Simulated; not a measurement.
Spin states of Zn(OH)2, started from a rough parent molecule geometry. Each multiplicity (1, 3) was relaxed separately from this start (or a copy with other small noise):

```xyz
5

Zn    -0.0189     0.1575     0.0184
O      1.2141    -0.1229    -1.0854
H      1.8132     0.5640    -1.5002
O     -1.2237    -0.5442     0.9979
H     -1.7847    -0.0543     1.5693
```

Charge 0. Energies are electronic, without zero-point terms. Runs at multiplicity 5 are not shown (unconverged, doubtful or too high), so this orders the listed states alone. The multiplicity alone is fixed; the spatial state is the one that the search reached.

Which multiplicity is lowest with PBE0/def2-TZVP (unrestricted), and by how much?

Singlet < triplet. The singlet lies lowest; the triplet follows 79.9 kcal/mol above it.

```csv
state,ΔE (kcal/mol),<S²>,point group,bonding,Hessian
singlet,0.0,0.00,C2,"same bonds, bent, 175°",minimum
triplet,79.9,2.01,Cs,"same bonds, bent, 71°, with the ligands O···O only 2.29 Å apart",minimum
```

- singlet: distances Zn1–O2 1.766 Å, Zn1–O4 1.766 Å; angles at Zn1 175°.
- triplet: distances Zn1–O2 1.973 Å, Zn1–O4 1.973 Å; angles at Zn1 71°.
